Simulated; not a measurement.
# Which isomer of H8OSi3 gives these data?

These gas-phase data were calculated for one isomer of H8OSi3 at r2SCAN-D4/def2-SVP (harmonic, unscaled wavenumbers; equilibrium rotational constants with average atomic masses):

* rotational constants: 4.587, 1.86, 1.41 GHz
* all wavenumbers above 1500 cm⁻¹: 3870, 2234, 2220, 2209, 2205, 2197, 2183, 2177

Candidates:

(1) `O[SiH2][SiH2][SiH3]`, a singlet
(2) `[SiH3]O[SiH2][SiH3]`, a singlet

**Question.** Assign the data to one candidate and say why.

**Answer.** Candidate (1). The band at 3870 cm⁻¹ lies where the O–H stretch is expected; (2) has no mode between 3300 and 4000 cm⁻¹.

The same quantities for all candidates:

```
     rotational constants (GHz)                     wavenumbers above 1500 cm⁻¹  E above the lowest, r2SCAN-D4/def2-SVP (kcal/mol)
(1)           4.587, 1.86, 1.41  3870, 2234, 2220, 2209, 2205, 2197, 2183, 2177                                               19.2
(2)         5.389, 1.628, 1.312  2250, 2229, 2224, 2218, 2215, 2209, 2206, 2199                                                0.0
```

Each candidate is one conformer. Programs: an electronic-structure code.

Cost: 4 timed runs behind this (inputs of 12 atoms) needed 96 s to 4.1 min of wall time each, on 2 threads of Intel Xeon at 2.5 GHz (Skylake/Cascade Lake). Launch command: `dft run input.yaml --threads 2 --pin off --max-ram 4350MiB --events-out events.jsonl --progress --plain --runs-dir runs`. The hosts were shared, so the times are rough. The program was a development build.
